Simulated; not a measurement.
All-electron atom: the fermium ion Fm34+ in [Kr] 4d10 4f14 5s2 5p4. Method: non-relativistic Kohn-Sham, PBE, spin-polarised, spherical densities, point nucleus; open shells are filled with parallel spins first (spin-orbit coupling, left out, can overturn this in heavy ions); relativity is left out, which matters for an element this heavy; computed with a radial shooting solver on a logarithmic mesh with Libxc functionals.

Unscreened Slater integrals over Kohn-Sham orbitals (eV). They are taken over the spin-up orbitals.

| integral | value |
|---|---|
| F0(5p,5p) | 40.043 |
| F2(5p,5p) | 21.568 |
| F0(5p,5s) | 40.330 |
| G1(5p,5s) | 27.910 |
| F0(5p,4f) | 49.343 |
| F2(5p,4f) | 15.630 |
| G2(5p,4f) | 4.3399 |
| G4(5p,4f) | 4.2045 |
| F0(5s,5s) | 40.630 |
| F0(5s,4f) | 49.842 |
| G3(5s,4f) | 4.3584 |
| F0(4f,4f) | 84.314 |
| F2(4f,4f) | 44.476 |
| F4(4f,4f) | 28.970 |
| F6(4f,4f) | 21.177 |

Derived for the open shells (J is the average intra-shell exchange parameter used in DFT+U). 5p: J = F2/5 = 4.314 eV.

Cost: the run behind this needed 0.17 s of wall time on one thread (processor not recorded).
